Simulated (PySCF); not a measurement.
Several orderings of computed values.

Each SMILES stands for a single optimised conformer of the isolated species, non-relativistic unless stated. Electronic properties by PySCF.

Dipoles, sizes and rotational constants follow the conformer. The torsions of the flexible species, by atom-mapped SMILES:
- `[CH2:1]=[CH:2][Si:3]([Cl:4])([Cl:5])[Cl:6]`: C1–C2–Si3–Cl4 1°
- `[CH3:1][O:2][C:3](=[O:4])[O:5][C@H:6]1[CH2:7][CH2:8][SiH2:9]1`: C1–O2–C3–O4 -1°, O2–C3–O5–C6 -178°, C3–O5–C6–C7 88°
- `[CH3:1][S+:2]([CH3:3])[CH2:4][O:5][CH:6]([F:7])[F:8]`: C1–S2–C4–O5 -155°, S2–C4–O5–C6 -73°, C4–O5–C6–F7 67°
- `[CH3:1]/[CH:2]=[C:3](/[SiH3:4])[O:5][C:6](=[O:7])[O:8][CH3:9]`: C2–C3–O5–C6 174°, C3–O5–C6–O7 -1°, O5–C6–O8–C9 179°
- `[CH2:1]=[C:2]1[C:3](=[CH2:4])[CH:5]([CH2:6][F:7])[C:8]1=[CH2:9]`: C3–C5–C6–F7 -79°
- `[CH3:1][CH:2]([CH3:3])[c:4]1[cH:5][cH:6][p:7][c:8]([Cl:9])[p:10]1`: C1–C2–C4–C5 -112°
- `[CH3:1][P@@:2](=[S:3])([CH2:4][PH2:5])[n:6]1[cH:7][cH:8][cH:9][cH:10]1`: C1–P2–C4–P5 -50°, C1–P2–N6–C7 131°, H–P5–C4–P2 -159°, H–P5–C4–P2 -66°
- `[CH2:1]=[CH:2]/[CH:3]=[CH:4]\[CH2:5][N:6]([SiH3:7])[SiH3:8]`: C1–C2–C3–C4 179°, C3–C4–C5–N6 104°, C4–C5–N6–Si7 79°
- `[CH3:1][O:2][c:3]1[cH:4][n:5][n:6]([SiH:7]([CH3:8])[CH3:9])[n:10]1`: C1–O2–C3–C4 -179°, N5–N6–Si7–C8 -89°
- `[CH3:1][CH2:2][C:3]1=[CH:4][C@H:5]1[N:6]([SiH3:7])[SiH3:8]`: C1–C2–C3–C4 -8°, C4–C5–N6–Si7 18°

The conformers of `CC[C@H]1OC(=O)OC[SiH2]1` and `O=C1CO[C@H](CCO)[SiH2]1` aren't listed.

Question: Rank by HOMO energy, highest first (PBE0/pcSseg-1 at GFN2-xTB geometries).
A. `O=C1O[C@@H]([SiH2]CO1)CC`
B. `C[S+](C)COC(F)F`
C. `Cl[Si](Cl)(Cl)C=C`
D. `O=C1CO[C@H](CCO)[SiH2]1`
E. `O=C(OC)O[C@H]1CC[SiH2]1`

Answer: D (-5.93 eV), A (-7.84 eV), E (-7.97 eV), C (-8.67 eV), B (-13.99 eV).

Question: Rank by dipole moment, highest first (PBE0/pcSseg-1 at GFN2-xTB geometries).
A. `COc1cnn([SiH](C)C)n1`
B. `C/C=C(/[SiH3])OC(=O)OC`
C. `CC(C)c1ccpc(Cl)p1`
D. `COC(=O)O[C@@H]1[SiH2]CC1`
E. `C=C/C=C\CN([SiH3])[SiH3]`
F. `C=C1C(=C)C(CF)C1=C`
G. `C[P@@](=S)(CP)n1cccc1`

Answer: C (3.58 D), G (3.21 D), B (2.00 D), F (1.69 D), A (1.44 D), D (0.70 D), E (0.50 D).

Question: By how much do the two ends of that ranking differ?

Answer: By 3.08 D, between `CC(C)c1ccpc(Cl)p1` and `C=C/C=C\CN([SiH3])[SiH3]`.

Question: Rank by smallest rotational constant, lowest first (GFN2-xTB).
A. `CCC1=C[C@H]1N([SiH3])[SiH3]`
B. `C=C1C(=C)C(CF)C1=C`
C. `C[S+](C)COC(F)F`
D. `O=C(O[C@H]1CC[SiH2]1)OC`
E. `S=[P@](C)(CP)n1cccc1`
F. `C=C[Si](Cl)(Cl)Cl`

Answer: E (0.482 GHz), D (0.611 GHz), A (0.721 GHz), B (0.910 GHz), C (0.975 GHz), F (1.162 GHz).

Question: By how much do the two ends of that ranking differ?

Answer: By 0.680 GHz, between `C=C[Si](Cl)(Cl)Cl` and `C[P@@](=S)(CP)n1cccc1`.

Question: Rank by HOMO–LUMO gap, lowest first (PBE0/pcSseg-1 at GFN2-xTB geometries).
A. `C[S+](C)COC(F)F`
B. `C/C=C(/[SiH3])OC(=O)OC`
C. `C(F)C1C(=C)C(=C)C1=C`
D. `O=C(OC)O[C@@H]1[SiH2]CC1`

Answer: C (4.88 eV), B (7.05 eV), D (8.11 eV), A (8.89 eV).

Question: By how much do the two ends of that ranking differ?

Answer: By 4.01 eV, between `C[S+](C)COC(F)F` and `C=C1C(=C)C(CF)C1=C`.

Run times: 12 timed runs behind this (PBE0/pcSseg-1 NMR shielding; inputs of 9 to 21 atoms) took 13 s to 2.2 min of wall time each (median 63 s), on one thread of various AMD EPYC, Arm Neoverse and Intel Xeon processors (where recorded). Some hosts were shared with other jobs.
